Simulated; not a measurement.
Frontier orbitals of C2H5ISi (`C=C[SiH2]I`).

Cartesian coordinates in Å:
```
C -0.515 1.122 1.007
C 0.198 0.033 0.729
Si 0.068 -0.829 -0.901
I 2.218 -0.732 -2.073
H -0.445 1.628 1.965
H -1.201 1.556 0.285
H 0.878 -0.359 1.482
H -0.254 -2.268 -0.750
H -0.946 -0.151 -1.744
```

The species carries charge 0 and has multiplicity 1. Correlated methods include outer-core shells of I, which these sets cover unevenly. I takes the def2 core potential. The geometry is a stationary point of PBE0-D4/def2-TZVP. It is one conformer, not always the lowest. Basis def2-TZVPP.

```json
{"functional": "PBE", "HOMO (eV)": "-6.40", "LUMO (eV)": "-2.07", "gap (eV)": "4.33"}
{"functional": "revPBE", "HOMO (eV)": "-6.35", "LUMO (eV)": "-1.99", "gap (eV)": "4.36"}
{"functional": "BLYP", "HOMO (eV)": "-6.22", "LUMO (eV)": "-1.91", "gap (eV)": "4.31"}
{"functional": "PBE0", "HOMO (eV)": "-7.52", "LUMO (eV)": "-1.14", "gap (eV)": "6.38"}
{"functional": "BHLYP", "HOMO (eV)": "-8.47", "LUMO (eV)": "-0.09", "gap (eV)": "8.38"}
{"functional": "ωB97X-V", "HOMO (eV)": "-9.77", "LUMO (eV)": "1.00", "gap (eV)": "10.77"}
{"functional": "ωB97M-V", "HOMO (eV)": "-9.64", "LUMO (eV)": "0.84", "gap (eV)": "10.48"}
```

A quarter of exact exchange (PBE0) shifts PBE's HOMO by −1.12 eV and its LUMO by +0.93 eV; full exchange at long range (ωB97M-V) shifts them by −3.24 and +2.91 eV. The gap opens from 4.33 to 10.48 eV, since occupied levels lose self-interaction and empty ones feel all the electrons. A positive LUMO is unbound and depends on the basis.

Wall-clock times of runs on this molecule (9 atoms): PBE0-D4/def2-TZVPP single point, 2.6 s; wB97X-V/def2-TZVPP single point, 7 s; B97M-V/def2-TZVPP single point, 9 s; wB97M-V/def2-TZVPP single point, 10 s; PBE0-D4/def2-TZVP relaxation, 30 s; PBE0-D4/def2-TZVP vibrational analysis, 1.8 min. They ran on 4 threads of Arm Neoverse V1 (where recorded). Some hosts were shared with other jobs. The program was a development build.
